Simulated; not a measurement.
# Counterpoise correction, worked out

The pair of CO2 (SMILES O=C=O, atoms 1–3) and SbH3 (SMILES [SbH3], atoms 4–7), both closed shells, in one local arrangement (a lower one may exist), relaxed at PBE0-D4/def2-TZVP:

```json
{"atom": "O1", "x (Å)": "-1.0935", "y (Å)": "-0.0577", "z (Å)": "-1.9058"}
{"atom": "C2", "x (Å)": "0.0461", "y (Å)": "-0.0524", "z (Å)": "-2.1096"}
{"atom": "O3", "x (Å)": "1.1833", "y (Å)": "-0.0472", "z (Å)": "-2.3159"}
{"atom": "Sb4", "x (Å)": "-0.7370", "y (Å)": "0.0369", "z (Å)": "1.7561"}
{"atom": "H5", "x (Å)": "0.5388", "y (Å)": "0.0782", "z (Å)": "2.8917"}
{"atom": "H6", "x (Å)": "0.0192", "y (Å)": "1.2427", "z (Å)": "0.8108"}
{"atom": "H7", "x (Å)": "0.0431", "y (Å)": "-1.2005", "z (Å)": "0.8728"}
```

Basis: def2-TZVPPD; cores frozen in the correlated methods. Filled d shells of the heavier atoms are correlated. Core potentials replace the inner electrons of the atoms past krypton. The def2 sets are not built for correlating such inner shells, so the correlated values are less sure here.

MP2 total energies in eV:

| system | geometry | basis functions | energy |
| --- | --- | --- | --- |
| pair | pair | all | -11691.94633 |
| CO2 | as in the pair | all (partner as ghosts) | -5124.38908 |
| SbH3 | as in the pair | all (partner as ghosts) | -6567.50488 |
| CO2 | as in the pair | its own | -5124.38249 |
| SbH3 | as in the pair | its own | -6567.48688 |
| CO2 | free (PBE0-D4 minimum) | its own | -5124.38271 |
| SbH3 | free (PBE0-D4 minimum) | its own | -6567.48846 |

(1) Work out the interaction energy with and without the counterpoise correction, the superposition error, and the binding energy from the relaxed fragments.

The T1 diagnostic stays at or below 0.019.

Answers

(1) Without correction: -11691.94633 − (-5124.38249) − (-6567.48688) = -0.07696 eV.
With correction (each fragment in the whole basis): -11691.94633 − (-5124.38908) − (-6567.50488) = -0.05237 eV = -1.21 kcal/mol.
The superposition error is the difference, 0.02459 eV, 32 % of the uncorrected value: each fragment borrows its partner's functions.
Deformation from the free shapes: 0.00022 eV for CO2 and 0.00158 eV for SbH3.
Binding energy from relaxed fragments: -0.05237 + 0.00022 + 0.00158 = -0.05057 eV = -1.17 kcal/mol (electronic, without zero-point energy; negative means bound). For comparison, the corrected interaction energy by CCSD(T) at an estimated basis limit (MP2 extrapolated from triple and quadruple zeta, plus CCSD(T) − MP2 in triple zeta) is -0.057 eV.

For scale, one of the runs: CCSD(T)/def2-TZVPPD, 224 basis functions, launched by `dft run in.yaml --threads 4 --pin off --events-out ev --progress --plain --max-ram 9574MiB`. Time: 40 s of wall clock on 4 CPU threads of an AMD EPYC 9R45; the host was shared. Peak host memory: 4.2 GiB.
